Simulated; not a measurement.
Reactions of AlBrClHS, SMILES `[SH][Al]([Cl])[Br]`.

Gas-phase electronic energies from the program, PBE0-D4/def2-TZVP geometries. CBS: MP2 limit from def2 TZ/QZ plus the TZ coupled-cluster correction, frozen cores. This one scheme is used for every species. Functionals use def2-TZVPP. B3LYP here is the variant with VWN-RPA as its local correlation; programs differ in this. Elements past krypton have def2 core potentials. For Br, In, Sn outer-core shells are correlated without core-valence functions, which leaves a few kJ/mol of doubt a bond. Scalar relativity is left out up to krypton. One conformer a species, not always the lowest.

```
                                                                                             reaction  CCSD(T)/CBS(def2) (kJ/mol)
                    `[SH][Al]([Cl])[Br]` + `[CH3][InH][Br]` → `[CH3][Al]([SH])[Cl]` + `[Br][InH][Br]`                           4
                          `[SH][Al]([Cl])[Br]` + `C[S][Sn][F]` → `[F][Al]([Cl])[Br]` + `C[S][Sn][SH]`                         -64
                                              `[SH][Al]([Cl])[Br]` + HBr → `[SH][Al]([Br])[Br]` + HCl                          -2
`[SH][Al]([Cl])[Br]` + `[NH2][In]([Cl])[O][SiH3]` → `[Cl][Al]([Cl])[Br]` + `[NH2][In]([SH])[O][SiH3]`                         -18
                          `[SH][Al]([Cl])[Br]` + `C[SiH](N)O` → `[NH2][Al]([SH])[Cl]` + `C[SiH](O)Br`                          24
                                              `[SH][Al]([Cl])[Br]` + H₂S → `[SH][Al]([SH])[Br]` + HCl                           ?
              `[SH][Al]([Cl])[Br]` + `C[S][Sn][O][SiH3]` → `[SiH3][O][Al]([Cl])[Br]` + `C[S][Sn][SH]`                           ?
                                              `[SH][Al]([Cl])[Br]` + H₂O → `[OH][Al]([Cl])[Br]` + H₂S                         -18
                    `[SH][Al]([Cl])[Br]` + `F[SiH2]N[SiH3]` → `[F][Al]([SH])[Cl]` + `[SiH3]N[SiH2]Br`                           ?
```

(1) Fill in the missing values. (An estimate is asked.)

Largest T1 diagnostic: 0.016, for `C[S][Sn][F]`.

## Answers

(1) The program gave: `[SH][Al]([Cl])[Br]` + H₂S → `[SH][Al]([SH])[Br]` + HCl: +47.5 kJ/mol; `[SH][Al]([Cl])[Br]` + `C[S][Sn][O][SiH3]` → `[SiH3][O][Al]([Cl])[Br]` + `C[S][Sn][SH]`: -63.3 kJ/mol; `[SH][Al]([Cl])[Br]` + `F[SiH2]N[SiH3]` → `[F][Al]([SH])[Cl]` + `[SiH3]N[SiH2]Br`: +27.0 kJ/mol.

Wall-clock times of runs on species here (2 to 11 atoms): PBE0-D4/def2-TZVPP single point (25 runs), 0.2 to 15 s each on 2 to 4 threads, plus one NVIDIA H100 GPU for one of the runs; PBE0-D4/def2-TZVP relaxation (25 runs), 0.6 s to 2 min each on 2 to 4 threads, plus one NVIDIA H100 GPU for 4 of the runs; CCSD(T)/def2-TZVPP single point (25 runs), 0.25 s to 6 min each on 2 to 4 threads, plus one NVIDIA H100 GPU for 4 of the runs; PBE0-D4/def2-TZVP vibrational analysis (22 runs), 0.8 s to 3.5 min each on 2 to 4 threads, plus one NVIDIA H100 GPU for one of the runs. They ran on various AMD EPYC, Arm Neoverse and Intel Xeon processors (where recorded). Some hosts and some GPUs were shared, so the times are rough. The program was a development build.
